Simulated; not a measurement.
These are the eigenvalues of the occupied orbitals of an atom or ion with whole-number occupations (eV). Calculated with a radial shooting solver on a logarithmic mesh with Libxc functionals: scalar-relativistic Kohn-Sham, r2SCAN, spin-polarised, spherical densities, finite nucleus; meta-GGA in the generalised Kohn-Sham scheme; Fermi nuclear charge, rms radius of each element as measured or else 0.836 A^(1/3) + 0.57 fm.

1s up: -125183.2
1s down: -125154.2
2s up: -30204.44
2s down: -30164.94
2p up: -26593.82
2p down: -26546.18

Which element is it, and in what charge state? The configuration may be excited. Open shells, if any, are filled with parallel spins first.

Answer. Z = 92, uranium, charge +83: U83+ in [He] 2s2 2p5. The list shows which subshells hold electrons but not how many an open one holds; the 1s level, -4600.4 hartree, gives Z - s = 95.9 by -(Z - s)^2/2, which with screening and relativity narrows Z to a few neighbours, and the depths of the outer levels then fix element, charge and occupations together.

Run time: the calculation behind this needed 0.06 s of wall time on one thread (processor not recorded).
